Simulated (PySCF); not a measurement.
Isomers of C6H10FNSi.

All values: PBE0/pcSseg-1 (PySCF) at GFN2-xTB geometries, gas phase, one conformer each.

Task: Rank by the lowest IAO charge on any atom, highest value first.
A. `[N:1]#[C:2][C@@:3]1([F:4])[CH2:5][CH2:6][CH2:7][CH2:8][SiH2:9]1` with C2–C3–C5–C6 64°, C3–C5–C6–C7 69°, C5–C6–C7–C8 -69°, C6–C7–C8–Si9 58°
B. `[CH3:1][C:2]#[C:3][C@@H:4]1[CH2:5][Si@H:6]([CH2:7][F:8])[NH:9]1` with C5–Si6–C7–F8 112°, C3–C4–C5–Si6 -129°, C4–C5–Si6–C7 117°, C5–Si6–N9–C4 -9°, C3–C4–N9–Si6 131°
C. `[CH3:1][SiH2:2][C@@H:3]([CH3:4])/[C:5]([C:6]#[N:7])=[CH:8]\[F:9]` with C1–Si2–C3–C4 -178°, Si2–C3–C5–C6 -79°
D. `[NH2:1][CH2:2][C:3]#[C:4][CH2:5][Si@@H:6]1[CH2:7][C@H:8]1[F:9]` with H–N1–C2–C3 60° and -59°, C4–C5–Si6–C7 26°
E. `[CH3:1][CH2:2][C@@H:3]1[CH2:4][C@H:5]([C:6]#[N:7])[Si@H:8]1[F:9]` with C1–C2–C3–C4 -67°, C2–C3–C4–C5 -135°, C3–C4–C5–C6 132°, C4–C5–Si8–F9 -122°, C2–C3–Si8–C5 129°
F. `[CH3:1][C@H:2]([SiH3:3])/[C:4]([C:5]#[N:6])=[CH:7]/[CH2:8][F:9]` with C1–C2–C4–C5 49°, C4–C7–C8–F9 150°

Result: F (-0.417 e), E (-0.520 e), A (-0.545 e), D (-0.563 e), B (-0.683 e), C (-0.716 e).

Task: Rank by the highest IAO charge on any atom, lowest value first.
A. `[CH3:1][CH2:2][Si@@H:3]1[CH2:4][C@H:5]([C:6]#[N:7])[C@@H:8]1[F:9]` with C1–C2–Si3–C4 -84°, C2–Si3–C4–C5 -121°, Si3–C4–C5–C6 135°, C4–C5–C8–F9 103°, C2–Si3–C8–C5 125°
B. `[NH2:1][CH2:2][C:3]#[C:4][CH2:5][Si@@H:6]1[CH2:7][C@H:8]1[F:9]` with H–N1–C2–C3 60° and -59°, C4–C5–Si6–C7 26°
C. `[N:1]#[C:2][CH2:3]/[CH:4]=[CH:5]\[CH2:6][SiH2:7][CH2:8][F:9]` with C2–C3–C4–C5 116°, C4–C5–C6–Si7 -95°, C5–C6–Si7–C8 73°, C6–Si7–C8–F9 52°
D. `[CH3:1][Si@@H:2]1[CH2:3][CH2:4][CH2:5][C@:6]1([F:7])[C:8]#[N:9]` with C1–Si2–C3–C4 -131°, Si2–C3–C4–C5 40°, C3–C4–C5–C6 -51°, C4–C5–C6–F7 -79°
E. `[CH3:1][C@H:2]([SiH3:3])/[C:4]([C:5]#[N:6])=[CH:7]/[CH2:8][F:9]` with C1–C2–C4–C5 49°, C4–C7–C8–F9 150°
F. `[CH3:1][C:2]#[C:3][C@@H:4]1[CH2:5][Si@H:6]([CH2:7][F:8])[NH:9]1` with C5–Si6–C7–F8 112°, C3–C4–C5–Si6 -129°, C4–C5–Si6–C7 117°, C5–Si6–N9–C4 -9°, C3–C4–N9–Si6 131°

Result: E (+0.599 e), C (+0.758 e), B (+0.790 e), A (+0.877 e), D (+0.907 e), F (+1.026 e).

Task: Rank by the lowest Hirshfeld charge on any atom, lowest value first.
A. `[CH3:1][CH2:2][C@@H:3]1[CH2:4][C@H:5]([C:6]#[N:7])[Si@H:8]1[F:9]` with C1–C2–C3–C4 -67°, C2–C3–C4–C5 -135°, C3–C4–C5–C6 132°, C4–C5–Si8–F9 -122°, C2–C3–Si8–C5 129°
B. `[CH3:1][Si@@H:2]1[CH2:3][CH2:4][CH2:5][C@:6]1([F:7])[C:8]#[N:9]` with C1–Si2–C3–C4 -131°, Si2–C3–C4–C5 40°, C3–C4–C5–C6 -51°, C4–C5–C6–F7 -79°
C. `[CH3:1][CH2:2][Si@@H:3]1[CH2:4][C@H:5]([C:6]#[N:7])[C@@H:8]1[F:9]` with C1–C2–Si3–C4 -84°, C2–Si3–C4–C5 -121°, Si3–C4–C5–C6 135°, C4–C5–C8–F9 103°, C2–Si3–C8–C5 125°
D. `[CH3:1][C@H:2]([SiH3:3])/[C:4]([C:5]#[N:6])=[CH:7]/[CH2:8][F:9]` with C1–C2–C4–C5 49°, C4–C7–C8–F9 150°

Result: A (-0.249 e), C (-0.230 e), B (-0.218 e), D (-0.208 e).

All values together:

```tsv
SMILES	μ (D)	HOMO (eV)	LUMO (eV)	lowest IAO charge (e)	highest IAO charge (e)	lowest Hirshfeld charge (e)	highest Hirshfeld charge (e)
CC#C[C@@H]1C[Si@H](CF)N1	2.41	-6.86	0.13	-0.683 (N)	+1.026 (Si)	-0.249 (N)	+0.404 (Si)
CC[Si@@H]1C[C@H](C#N)[C@@H]1F	5.51	-8.08	-0.18	-0.539 (C)	+0.877 (Si)	-0.230 (N)	+0.380 (Si)
C[SiH2][C@@H](C)/C(C#N)=C\F	2.93	-7.56	-1.28	-0.716 (C)	+0.763 (Si)	-0.214 (C/N)	+0.348 (Si)
CC[C@@H]1C[C@H](C#N)[Si@H]1F	4.24	-8.18	-0.13	-0.520 (F)	+1.221 (Si)	-0.249 (N)	+0.479 (Si)
CC(C)([SiH3])/C(C#N)=C\F	2.83	-7.58	-1.34	-0.417 (C)	+0.594 (Si)	-0.216 (N)	+0.307 (Si)
NCC#CC[Si@@H]1C[C@H]1F	2.24	-6.89	0.38	-0.563 (N)	+0.790 (Si)	-0.236 (N)	+0.336 (Si)
N#CC/C=C\C[SiH2]CF	4.02	-7.51	-0.24	-0.541 (C)	+0.758 (Si)	-0.229 (N)	+0.347 (Si)
C[Si@@H]1CCC[C@]1(F)C#N	4.46	-8.22	-0.20	-0.719 (C)	+0.907 (Si)	-0.218 (N)	+0.385 (Si)
C[C@H]([SiH3])/C(C#N)=C/CF	3.22	-7.70	-1.64	-0.417 (C)	+0.599 (Si)	-0.208 (N)	+0.316 (Si)
N#C[C@@]1(F)CCCC[SiH2]1	4.36	-8.34	-0.40	-0.545 (C)	+0.763 (Si)	-0.209 (N)	+0.349 (Si)
```

Conformers: `[CH3:1][C:2]#[C:3][C@@H:4]1[CH2:5][Si@H:6]([CH2:7][F:8])[NH:9]1` with C5–Si6–C7–F8 112°, C3–C4–C5–Si6 -129°, C4–C5–Si6–C7 117°, C5–Si6–N9–C4 -9°, C3–C4–N9–Si6 131°; `[CH3:1][CH2:2][Si@@H:3]1[CH2:4][C@H:5]([C:6]#[N:7])[C@@H:8]1[F:9]` with C1–C2–Si3–C4 -84°, C2–Si3–C4–C5 -121°, Si3–C4–C5–C6 135°, C4–C5–C8–F9 103°, C2–Si3–C8–C5 125°; `[CH3:1][SiH2:2][C@@H:3]([CH3:4])/[C:5]([C:6]#[N:7])=[CH:8]\[F:9]` with C1–Si2–C3–C4 -178°, Si2–C3–C5–C6 -79°; `[CH3:1][CH2:2][C@@H:3]1[CH2:4][C@H:5]([C:6]#[N:7])[Si@H:8]1[F:9]` with C1–C2–C3–C4 -67°, C2–C3–C4–C5 -135°, C3–C4–C5–C6 132°, C4–C5–Si8–F9 -122°, C2–C3–Si8–C5 129°; `[CH3:1][C:2]([CH3:3])([SiH3:4])/[C:5]([C:6]#[N:7])=[CH:8]\[F:9]` with C1–C2–C5–C6 -11°; `[NH2:1][CH2:2][C:3]#[C:4][CH2:5][Si@@H:6]1[CH2:7][C@H:8]1[F:9]` with H–N1–C2–C3 60° and -59°, C4–C5–Si6–C7 26°; `[N:1]#[C:2][CH2:3]/[CH:4]=[CH:5]\[CH2:6][SiH2:7][CH2:8][F:9]` with C2–C3–C4–C5 116°, C4–C5–C6–Si7 -95°, C5–C6–Si7–C8 73°, C6–Si7–C8–F9 52°; `[CH3:1][Si@@H:2]1[CH2:3][CH2:4][CH2:5][C@:6]1([F:7])[C:8]#[N:9]` with C1–Si2–C3–C4 -131°, Si2–C3–C4–C5 40°, C3–C4–C5–C6 -51°, C4–C5–C6–F7 -79°; `[CH3:1][C@H:2]([SiH3:3])/[C:4]([C:5]#[N:6])=[CH:7]/[CH2:8][F:9]` with C1–C2–C4–C5 49°, C4–C7–C8–F9 150°; `[N:1]#[C:2][C@@:3]1([F:4])[CH2:5][CH2:6][CH2:7][CH2:8][SiH2:9]1` with C2–C3–C5–C6 64°, C3–C5–C6–C7 69°, C5–C6–C7–C8 -69°, C6–C7–C8–Si9 58°.

Cost: 10 timed runs behind this (PBE0/pcSseg-1 NMR shielding; inputs of 19 atoms) took 19 s to 3.7 min of wall time each (median 33 s), on one thread of various AMD EPYC, Arm Neoverse and Intel Xeon processors. The hosts were shared with other jobs.
